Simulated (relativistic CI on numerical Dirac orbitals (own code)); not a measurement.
# Forbidden lines of Fr LXIII

Computed by Dirac-Coulomb-Breit CI, orbitals from a KLI potential per configuration, model QED, unscaled Slater integrals (own radial code, finite nucleus).

CI space (outside the closed core [Ne]): 3s²3p⁶3d⁷, 3s²3p⁵3d⁸, 3s²3p⁴3d⁹, 3s3p⁶3d⁸, 3p⁶3d⁹, 3s3p⁵3d⁹, 3s²3p⁶3d⁶4s, 3s²3p⁶3d⁶4p, 3s²3p⁴3d⁸4s, 3s²3p⁶3d⁶4d, 3s²3p⁴3d⁸4p, 3s²3p⁵3d⁷4s, 3s²3p⁶3d⁶4f, 3s²3p⁴3d⁸4d, 3s3p⁵3d⁸4s, 3s²3p⁵3d⁷4p, 3s3p⁵3d⁸4p, 3s²3p⁶3d⁵4s², 3s²3p⁵3d⁷4d, 3s3p⁵3d⁸4d, 3s3p⁶3d⁷4s, 3s²3p⁶3d⁵4s4p, 3s²3p⁵3d⁷4f, 3p⁶3d⁸4s, 3s²3p⁶3d⁶5s, 3s²3p⁶3d⁵4s4d, 3s3p⁶3d⁷4p, 3p⁶3d⁸4p, 3s²3p⁶3d⁶5p, 3s²3p⁵3d⁶4s², 3s²3p⁶3d⁶5d, 3s²3p⁶3d⁶5f, 3s3p⁶3d⁶4s², 3s²3p⁵3d⁷5s. Levels of other configurations are missing.

| λ vac (nm) | Lower | Upper | Type | A (s⁻¹) | gf | Branching (%) |
| --- | --- | --- | --- | --- | --- | --- |
| 0.45818 | 3s²3p⁶3d⁷ ⁴F9/2 [1] | 3s²3p⁶3d⁶4s ⁴H13/2 [139] | E2 | 2.13e+10 | 9.39e-04 | 59.7 |
| 0.45821 | 3s²3p⁶3d⁷ ⁴F9/2 [1] | 3s²3p⁶3d⁶4s ⁴G11/2 [138] | E2 | 1.12e+10 | 4.23e-04 | 39.0 |
| 0.45907 | 3s²3p⁶3d⁷ ⁴F9/2 [1] | 3s²3p⁶3d⁶4s ⁴D7/2 [135] | E2 | 1.50e+10 | 3.80e-04 | 17.1 |
| 0.45914 | 3s²3p⁶3d⁷ ⁴F9/2 [1] | 3s²3p⁶3d⁶4s ⁴D5/2 [134] | E2 | 1.58e+10 | 2.99e-04 | 17.8 |
| 0.45979 | 3s²3p⁶3d⁷ ⁴F9/2 [1] | 3s²3p⁶3d⁶4s ⁶D9/2 [133] | E2 | 1.05e+10 | 3.32e-04 | 34.7 |
| 0.45998 | 3s²3p⁶3d⁷ ⁴F9/2 [1] | 3s²3p⁶3d⁶4s ⁶D7/2 [132] | E2 | 1.97e+09 | 5.00e-05 | 8.1 |
| 0.46140 | 3s²3p⁶3d⁷ ²P3/2 [2] | 3s²3p⁶3d⁶4s ⁶D3/2 [136] | E2 | 9.14e+09 | 1.17e-04 | 15.5 |
| 0.46279 | 3s²3p⁶3d⁷ ²P3/2 [2] | 3s²3p⁶3d⁶4s ⁶D7/2 [132] | E2 | 1.62e+09 | 4.15e-05 | 6.7 |
| 0.46284 | 3s²3p⁶3d⁷ ²D5/2 [3] | 3s²3p⁶3d⁶4s ⁴D1/2 [137] | E2 | 7.86e+09 | 5.05e-05 | 11.0 |
| 0.46309 | 3s²3p⁶3d⁷ ²D5/2 [3] | 3s²3p⁶3d⁶4s ⁶D3/2 [136] | E2 | 2.46e+09 | 3.17e-05 | 4.2 |
| 0.46431 | 3s²3p⁶3d⁷ ²D5/2 [3] | 3s²3p⁶3d⁶4s ⁶D9/2 [133] | E2 | 1.82e+09 | 5.89e-05 | 6.0 |
| 0.46450 | 3s²3p⁶3d⁷ ²D5/2 [3] | 3s²3p⁶3d⁶4s ⁶D7/2 [132] | E2 | 1.52e+09 | 3.94e-05 | 6.3 |
| 0.48350 | 3s²3p⁶3d⁷ ⁴F9/2 [1] | 3s²3p⁶3d⁶4s ⁴P5/2 [124] | E2 | 2.54e+10 | 5.33e-04 | 39.4 |
| 0.48364 | 3s²3p⁶3d⁷ ²D5/2 [3] | 3s²3p⁶3d⁶4s ⁴P1/2 [126] | E2 | 4.71e+10 | 3.30e-04 | 45.8 |
| 0.48427 | 3s²3p⁶3d⁷ ⁴F7/2 [4] | 3s²3p⁶3d⁶4s ⁴G11/2 [138] | E2 | 3.24e+09 | 1.37e-04 | 11.3 |
| 0.48471 | 3s²3p⁶3d⁷ ⁴F7/2 [4] | 3s²3p⁶3d⁶4s ⁶D3/2 [136] | E2 | 2.31e+10 | 3.26e-04 | 39.3 |
| 0.48481 | 3s²3p⁶3d⁷ ⁴F9/2 [1] | 3s²3p⁶3d⁶4s ²F7/2 [123] | E2 | 3.98e+10 | 1.12e-03 | 40.2 |
| 0.48524 | 3s²3p⁶3d⁷ ⁴F7/2 [4] | 3s²3p⁶3d⁶4s ⁴D7/2 [135] | E2 | 2.56e+10 | 7.23e-04 | 29.1 |
| 0.48531 | 3s²3p⁶3d⁷ ⁴F7/2 [4] | 3s²3p⁶3d⁶4s ⁴D5/2 [134] | E2 | 2.52e+10 | 5.33e-04 | 28.3 |
| 0.48561 | 3s²3p⁶3d⁷ ⁴F9/2 [1] | 3s²3p⁶3d⁶4s ⁴F9/2 [122] | E2 | 2.34e+10 | 8.29e-04 | 54.3 |
| 0.48566 | 3s²3p⁶3d⁷ ⁴F9/2 [5] | 3s²3p⁶3d⁶4s ⁴H13/2 [139] | E2 | 1.10e+09 | 5.45e-05 | 3.1 |
| 0.48569 | 3s²3p⁶3d⁷ ⁴F9/2 [5] | 3s²3p⁶3d⁶4s ⁴G11/2 [138] | E2 | 1.21e+10 | 5.12e-04 | 41.9 |
| 0.48604 | 3s²3p⁶3d⁷ ⁴F7/2 [4] | 3s²3p⁶3d⁶4s ⁶D9/2 [133] | E2 | 5.47e+09 | 1.94e-04 | 18.1 |
| 0.48614 | 3s²3p⁶3d⁷ ²P3/2 [2] | 3s²3p⁶3d⁶4s ²D3/2 [125] | E2 | 4.24e+10 | 6.01e-04 | 48.5 |
| 0.48625 | 3s²3p⁶3d⁷ ⁴F7/2 [4] | 3s²3p⁶3d⁶4s ⁶D7/2 [132] | E2 | 4.20e+09 | 1.19e-04 | 17.3 |
| 0.48661 | 3s²3p⁶3d⁷ ²P3/2 [2] | 3s²3p⁶3d⁶4s ⁴P5/2 [124] | E2 | 4.83e+09 | 1.03e-04 | 7.5 |
| 0.48667 | 3s²3p⁶3d⁷ ⁴F9/2 [5] | 3s²3p⁶3d⁶4s ⁴D7/2 [135] | E2 | 1.21e+10 | 3.45e-04 | 13.8 |
| 0.48688 | 3s²3p⁶3d⁷ ⁴P3/2 [6] | 3s²3p⁶3d⁶4s ⁴D1/2 [137] | E2 | 4.21e+10 | 2.99e-04 | 58.9 |
| 0.48692 | 3s²3p⁶3d⁷ ²H11/2 [9] | 3s²3p⁶3d⁶4s ²H11/2 [140] | E2 | 4.04e+10 | 1.72e-03 | 51.8 |
| 0.48747 | 3s²3p⁶3d⁷ ⁴F9/2 [5] | 3s²3p⁶3d⁶4s ⁶D9/2 [133] | E2 | 6.45e+09 | 2.30e-04 | 21.4 |
| 0.48759 | 3s²3p⁶3d⁷ ²H11/2 [9] | 3s²3p⁶3d⁶4s ⁴H13/2 [139] | E2 | 1.16e+10 | 5.79e-04 | 32.6 |
| 0.48768 | 3s²3p⁶3d⁷ ⁴F9/2 [5] | 3s²3p⁶3d⁶4s ⁶D7/2 [132] | E2 | 1.73e+09 | 4.95e-05 | 7.1 |
| 0.48769 | 3s²3p⁶3d⁷ ⁴P3/2 [6] | 3s²3p⁶3d⁶4s ⁴D7/2 [135] | E2 | 1.38e+10 | 3.95e-04 | 15.7 |
| 0.48777 | 3s²3p⁶3d⁷ ⁴P3/2 [6] | 3s²3p⁶3d⁶4s ⁴D5/2 [134] | E2 | 6.47e+09 | 1.38e-04 | 7.3 |
| 0.48794 | 3s²3p⁶3d⁷ ²P3/2 [2] | 3s²3p⁶3d⁶4s ²F7/2 [123] | E2 | 9.82e+09 | 2.81e-04 | 9.9 |
| 0.48802 | 3s²3p⁶3d⁷ ²D5/2 [3] | 3s²3p⁶3d⁶4s ²D3/2 [125] | E2 | 2.02e+10 | 2.89e-04 | 23.1 |
| 0.48826 | 3s²3p⁶3d⁷ ⁴P5/2 [7] | 3s²3p⁶3d⁶4s ⁴D7/2 [135] | E2 | 6.22e+09 | 1.78e-04 | 7.1 |
| 0.48834 | 3s²3p⁶3d⁷ ⁴P5/2 [7] | 3s²3p⁶3d⁶4s ⁴D5/2 [134] | E2 | 1.75e+10 | 3.75e-04 | 19.7 |
| 0.48849 | 3s²3p⁶3d⁷ ²D5/2 [3] | 3s²3p⁶3d⁶4s ⁴P5/2 [124] | E2 | 5.62e+09 | 1.21e-04 | 8.7 |
| 0.48853 | 3s²3p⁶3d⁷ ²P1/2 [8] | 3s²3p⁶3d⁶4s ⁴D5/2 [134] | E2 | 7.90e+09 | 1.70e-04 | 8.9 |
| 0.48885 | 3s²3p⁶3d⁷ ²F7/2 [10] | 3s²3p⁶3d⁶4s ²H11/2 [140] | E2 | 1.13e+10 | 4.86e-04 | 14.5 |
| 0.48928 | 3s²3p⁶3d⁷ ⁴P5/2 [7] | 3s²3p⁶3d⁶4s ⁶D7/2 [132] | E2 | 6.45e+09 | 1.85e-04 | 26.5 |
| 0.48983 | 3s²3p⁶3d⁷ ²D5/2 [3] | 3s²3p⁶3d⁶4s ²F7/2 [123] | E2 | 2.25e+10 | 6.49e-04 | 22.8 |
| 0.49065 | 3s²3p⁶3d⁷ ²D5/2 [3] | 3s²3p⁶3d⁶4s ⁴F9/2 [122] | E2 | 2.21e+09 | 7.99e-05 | 5.1 |
| 0.49150 | 3s²3p⁶3d⁷ ²F5/2 [11] | 3s²3p⁶3d⁶4s ⁴D7/2 [135] | E2 | 2.57e+09 | 7.44e-05 | 2.9 |

Terms are leading LS components. Brackets give the number of a level in order of energy, since labels repeat. The list gives strong lines, with weight on those to low levels, among the lowest 400 of 9870 levels, so that lines to higher ones, which can be the strongest, are missing. Levels whose partners in the same complex of configurations lie outside the list can be far off, and so can their lines. Rates are taken at the computed energies, electric ones in the length gauge.

At this charge energies of transitions that change n are usually good to better than 1 %, and those within a shell (Δn = 0) to a few per cent.

LS names give the leading component of a level, which can be under half, so a name can repeat, a term be missing and a line seem to break the LS rules.

The calculation behind this took 11 s on one thread (processor not recorded).
